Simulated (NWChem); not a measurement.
```json
[
 {"": "A", "SMILES": "Br[Si](Br)(Br)Br", "formula": "SiBr4", "geometry optimised at": "PBE0/def2-SVP"},
 {"": "B", "SMILES": "C=C=CF", "formula": "C3H3F", "geometry optimised at": "PBE-D3(BJ)/def2-SVP"},
 {"": "C", "SMILES": "CC(Cl)C", "formula": "C3H7Cl", "geometry optimised at": "PBE0/def2-SVP"},
 {"": "D", "SMILES": "FB(Br)Br", "formula": "BBr2F", "geometry optimised at": "PBE0/def2-SVP"}
]
```

### Question
Rank by dipole moment, lowest first, as NWChem gives it at B3LYP/def2-SVP.

### Answer
A (0.00 D), D (0.30 D), B (1.64 D), C (1.93 D)
